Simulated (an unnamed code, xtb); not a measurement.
One start relaxed at several levels (xtb for GFN2-xTB, else the unnamed code in def2-TZVP; correlated levels with the program's default frozen cores; the unnamed code runs restricted): [C2H7Si]+ (intended: bonds 6 C–H, 2 C–Si, 1 H–Si), every atom displaced at random, sigma 0.10 A.

```xyz
10

C      0.1016    -1.0476     1.3253
Si     0.6396    -0.3436    -0.3598
C     -0.3779     0.9335    -1.0861
H     -1.1648    -1.4077     1.1689
H      0.5639    -1.5956     1.5511
H     -0.2621    -0.3817     2.0564
H      1.7387    -0.7458    -0.9340
H     -0.7968     0.8133    -1.9377
H      0.4733     2.0709    -1.4414
H     -0.9154     1.7043    -0.3429
```
Charge +1, spin multiplicity 1.

MP2 started from a stationary point reached with B3LYP (VWN5)/def2-TZVP. Saddle points are followed down their imaginary modes. Bonds are judged by distance (1.2 times the sum of covalent radii, 1.32 for bridging hydrogen, 1.5 where pieces are held stiffly; atoms across a flat four-ring of two O, N, S or halogen bridges, and doubly bridged s-block atoms, are not joined).

```
level                                                                                        first stationary point  lowering from it (kcal/mol)  final structure  point group  C–Si bonds (Å)   C–H bonds (Å)  Si–H bonds (Å)  lowest mode (cm⁻¹)  rough cost (core-s, shared machine)
------------  -----------------------------------------------------------------------------------------------------  ---------------------------  ---------------  -----------  --------------  --------------  --------------  ------------------  -----------------------------------
GFN2-xTB      probably a shallow saddle point (28i cm⁻¹; another run reaches a lower structure with the same bonds)                          0.0       same bonds           C2           1.874           1.092           1.455                  29                                    -
PBE                                                                                                         minimum                          0.0       same bonds          C2v           1.824  1.097 to 1.107           1.487                  44                                  100
B3LYP (VWN5)                                                                                                minimum                          0.0       same bonds          C2v           1.822  1.089 to 1.098           1.472                  43                                  200
MP2                                           very flat minimum (lowest mode 18 cm⁻¹; its symmetry is not resolved)                          0.0       same bonds          C2v               …               …               …                  18       400 (from a pre-relaxed start)
```

Problem. Estimate the withheld MP2 entries.

Solution. 
- MP2, C–Si bonds (Å): 1.817
- MP2, C–H bonds (Å): 1.089 to 1.097
- MP2, Si–H bonds (Å): 1.467
